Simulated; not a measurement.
Reaction (ligand exchange at a Mo–N bond): `C[N]=[Mo]([NH2])(=[O])[Cl]` + HCl → `C[N]=[Mo](=[O])([Cl])[Cl]` + NH₃

Isolated molecules relaxed with PBE0-D4/def2-TZVP; ΔE leaves out vibrations. CCSD(T)/CBS is the MP2 limit (def2-TZVPP, def2-QZVPP) plus CCSD(T) − MP2 in def2-TZVPP, frozen cores. This one scheme is used for every species. DFT in def2-TZVPP. B3LYP here is the variant with VWN-RPA as its local correlation; programs differ in this. HSE06 is defined as in plane-wave codes. def2 core potentials past Kr. For Mo outer-core shells are correlated without core-valence functions, which leaves a few kJ/mol of doubt a bond. One conformer a species, not always the lowest.

`C[N]=[Mo]([NH2])(=[O])[Cl]`:

Cartesian coordinates in Å:
```
C 1.419 0.930 1.160
N 0.297 0.226 0.653
Mo -0.409 -0.952 -0.385
N -1.766 -0.008 -1.375
O 0.763 -1.568 -1.419
Cl -1.287 -2.619 0.912
H 2.335 0.685 0.611
H 1.563 0.686 2.218
H 1.241 2.008 1.088
H -2.068 -0.315 -2.289
H -2.089 0.925 -1.174
```

HCl:

Cartesian coordinates in Å:
```
Cl 0.217 0.542 -0.261
H -0.217 -0.542 0.261
```

`C[N]=[Mo](=[O])([Cl])[Cl]`:

Z-matrix (Å, degrees):
```
C
N 1 1.417
H 1 1.095 2 109.5
H 1 1.094 2 109.5 3 118.4
H 1 1.096 2 111.2 3 -120.8
Mo 2 1.712 1 150.4 3 120.7
Cl 6 2.265 2 107.4 1 -118.0
O 6 1.667 2 105.9 1 0.1
Cl 6 2.265 2 107.4 1 118.1
```

NH₃:

Z-matrix (Å, degrees):
```
N
H 1 1.013
H 1 1.013 2 107.1
H 1 1.013 2 107.1 3 -114.5
```

```
             level  ΔE (kJ/mol)  difference from CCSD(T)/CBS
       LDA (SPW92)        -54.5                         10.0
            PBE-D4        -62.2                          2.3
         revPBE-D4        -61.3                          3.2
           BLYP-D4        -60.5                          4.0
         r2SCAN-D4        -65.2                         -0.7
           PBE0-D4        -62.9                          1.6
          B3LYP-D4        -61.4                          3.1
        r2SCANh-D4        -65.0                         -0.5
        r2SCAN0-D4        -64.8                         -0.3
          BHLYP-D4        -63.4                          1.1
      CAM-B3LYP-D4        -56.9                          7.6
           ωB97X-V        -59.1                          5.4
           ωB97M-V        -60.0                          4.5
            B2PLYP        -68.1                         -3.6
          PBE-QIDH        -69.7                         -5.2
               PBE        -62.6                          1.9
            revPBE        -64.8                         -0.3
              BLYP        -61.6                          2.9
            r2SCAN        -65.5                         -1.0
              PBE0        -63.2                          1.3
             B3LYP        -61.8                          2.7
           r2SCANh        -65.3                         -0.8
             HSE06        -63.6                          0.9
             BHLYP        -62.4                          2.1
         CAM-B3LYP        -57.0                          7.5
           LC-ωPBE        -56.6                          7.9
RPA@PBE/def2-TZVPP        -56.4                          8.1
       HF/def2-SVP        -56.9                          7.6
     CCSD/def2-SVP        -53.2                         11.3
  CCSD(T)/def2-SVP        -53.4                         11.1
     HF/def2-TZVPP        -63.9                          0.6
    MP2/def2-TZVPP        -77.1                        -12.6
SCS-MP2/def2-TZVPP        -72.8                         -8.3
CCSD(T)/def2-TZVPP        -60.2                          4.3
     HF/def2-QZVPP        -65.0                         -0.5
    MP2/def2-QZVPP        -80.0                        -15.5
SCS-MP2/def2-QZVPP        -75.5                        -11.0
      HF/CBS(def2)        -65.2                         -0.7
     MP2/CBS(def2)        -81.5                        -17.0
    CCSD/CBS(def2)        -63.2                          1.3
       CCSD(T)/CBS        -64.5                            0
```

Largest T1 diagnostic among the species: 0.022, so the coupled-cluster value is less sure than usual.

At CCSD(T), def2-SVP lies +11.1 kJ/mol from the extrapolated value and def2-TZVPP +4.4 kJ/mol. Leaving LDA and LC-ωPBE aside and taking each functional with its dispersion term where it has one, the values spread over 12.8 kJ/mol, from PBE-QIDH to CAM-B3LYP-D4. LDA lies +8.1 kJ/mol from PBE without D4.

CCSD(T)/CBS has its own doubt, a few kJ/mol and more with outer-core shells, so smaller differences from it don't rank the levels.

Wall times of runs on species here (2 to 11 atoms): BLYP-D4/def2-TZVPP single point (4 runs), 0.2 to 4.3 s each on 2 to 4 threads; CAM-B3LYP-D4/def2-TZVPP single point (4 runs), 0.25 to 7 s each on 2 to 4 threads; r2SCAN0-D4/def2-TZVPP single point (4 runs), 0.55 to 10 s each on 2 to 4 threads; CCSD(T)/def2-TZVPP single point (4 runs), 0.25 s to 5.7 min each on 2 to 4 threads, plus one NVIDIA H100 GPU for one of the runs; wB97M-V/def2-TZVPP single point (4 runs), 0.8 to 22 s each on 2 to 4 threads; PBE0-D4/def2-TZVP vibrational analysis (4 runs), 1.5 s to 5 min each on 2 to 4 threads. They ran on various AMD EPYC, Arm Neoverse and Intel Xeon processors (where recorded). Some hosts and some GPUs were shared, and the program was a development build.
